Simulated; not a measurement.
Bi22+, configuration [Kr] 4d9.5 4f13 5s2 5d0.5 (fractional occupations, a model configuration). All-electron calculation, scalar-relativistic Kohn-Sham, LDA (Slater exchange, Perdew-Wang correlation), spin-polarised, spherical densities, finite nucleus; open shells are filled with parallel spins first (spin-orbit coupling, left out, can overturn this in heavy ions); Fermi nuclear charge, rms radius 5.5211 fm. Program: a radial shooting solver on a logarithmic mesh with Libxc functionals.

Local quantities along the radius. ELF = 1/(1 + alpha^2) is the electron localisation function; alpha = (tau - tau_W)/tau_unif compares the Pauli kinetic energy density with that of the uniform gas (summed over spins); s = |grad rho|/(2 (3 pi^2)^(1/3) rho^(4/3)) is the reduced gradient. tau is taken from the large components.

| r (bohr) | ELF | alpha | s |
|---|---|---|---|
| 0.0007903 | 1.000 | 0.02091 | 1.031 |
| 0.0009054 | 1.000 | 0.02159 | 0.9582 |
| 0.001037 | 1.000 | 0.02243 | 0.8943 |
| 0.001179 | 0.999 | 0.02339 | 0.8416 |
| 0.001351 | 0.999 | 0.02462 | 0.7928 |
| 0.001547 | 0.999 | 0.02613 | 0.7508 |
| 0.001773 | 0.999 | 0.02798 | 0.7152 |
| 0.002015 | 0.999 | 0.03013 | 0.6870 |
| 0.002309 | 0.999 | 0.03294 | 0.6624 |
| 0.002645 | 0.999 | 0.03646 | 0.6431 |
| 0.003006 | 0.998 | 0.04065 | 0.6294 |
| 0.003444 | 0.998 | 0.04631 | 0.6195 |
| 0.003946 | 0.997 | 0.05368 | 0.6144 |
| 0.004485 | 0.996 | 0.06278 | 0.6139 |
| 0.005138 | 0.994 | 0.07570 | 0.6180 |
| 0.005886 | 0.991 | 0.09345 | 0.6268 |
| 0.006744 | 0.986 | 0.1183 | 0.6403 |
| 0.007665 | 0.978 | 0.1515 | 0.6570 |
| 0.008781 | 0.961 | 0.2025 | 0.6783 |
| 0.01006 | 0.928 | 0.2782 | 0.7015 |
| 0.01143 | 0.872 | 0.3829 | 0.7216 |
| 0.0131 | 0.771 | 0.5442 | 0.7349 |
| 0.01501 | 0.629 | 0.7682 | 0.7291 |
| 0.01706 | 0.488 | 1.025 | 0.6943 |
| 0.01954 | 0.377 | 1.284 | 0.6168 |
| 0.02239 | 0.333 | 1.415 | 0.5054 |
| 0.02565 | 0.357 | 1.341 | 0.3910 |
| 0.02916 | 0.438 | 1.132 | 0.3137 |
| 0.0334 | 0.561 | 0.8853 | 0.2808 |
| 0.03827 | 0.671 | 0.7006 | 0.2931 |
| 0.04349 | 0.731 | 0.6061 | 0.3325 |
| 0.04983 | 0.740 | 0.5924 | 0.3895 |
| 0.05709 | 0.685 | 0.6781 | 0.4467 |
| 0.06489 | 0.570 | 0.8691 | 0.4789 |
| 0.07434 | 0.424 | 1.165 | 0.4570 |
| 0.08517 | 0.348 | 1.367 | 0.3622 |
| 0.09758 | 0.388 | 1.256 | 0.2514 |
| 0.1109 | 0.513 | 0.9744 | 0.2074 |
| 0.1271 | 0.650 | 0.7337 | 0.2386 |
| 0.1456 | 0.711 | 0.6372 | 0.3194 |
| 0.1654 | 0.676 | 0.6923 | 0.4112 |
| 0.1895 | 0.523 | 0.9557 | 0.4815 |
| 0.2172 | 0.339 | 1.396 | 0.4420 |
| 0.2468 | 0.300 | 1.528 | 0.2899 |
| 0.2828 | 0.429 | 1.153 | 0.1752 |
| 0.324 | 0.612 | 0.7968 | 0.1954 |
| 0.3712 | 0.703 | 0.6493 | 0.2895 |
| 0.4218 | 0.704 | 0.6477 | 0.4057 |
| 0.4833 | 0.632 | 0.7632 | 0.5483 |
| 0.5537 | 0.496 | 1.008 | 0.7067 |
| 0.6293 | 0.357 | 1.343 | 0.8622 |
| 0.721 | 0.256 | 1.704 | 1.040 |
| 0.826 | 0.211 | 1.935 | 1.291 |
| 0.9388 | 0.182 | 2.122 | 1.704 |
| 1.076 | 0.126 | 2.633 | 2.500 |
| 1.232 | 0.055 | 4.137 | 3.975 |
| 1.412 | 0.014 | 8.392 | 6.828 |
| 1.605 | 0.002 | 20.01 | 12.28 |
| 1.838 | 0.000 | 61.59 | 25.24 |
| 2.106 | 0.000 | 238.5 | 58.51 |

On this mesh the ELF has minima near r = 0.022, 0.085, 0.25 bohr, which separate the shells, and maxima near 0.050 (0.74), 0.15 (0.71), 0.42 (0.70).

Self-consistent cycle (total energy in hartree, residual of the potential): 1: -21117.99000, 8e+01; 2: -21243.90174, 5e+01; 3: -21308.85659, 3e+00; 4: -21310.46911, 2e+00; 5: -21310.28704, 2e-01; 6: -21310.28789, 3e-02; 7: -21310.28814, 5e-03; 8: -21310.28820, 2e-04; 9: -21310.28820, 9e-05; 10: -21310.28820, 4e-05; 11: -21310.28820, 9e-06; 12: -21310.28820, 7e-08; 13: -21310.28820, 1e-08.

The calculation behind this took 0.23 s of wall time on one thread of Intel Xeon Platinum 8375C. The host was shared, so the time is rough.
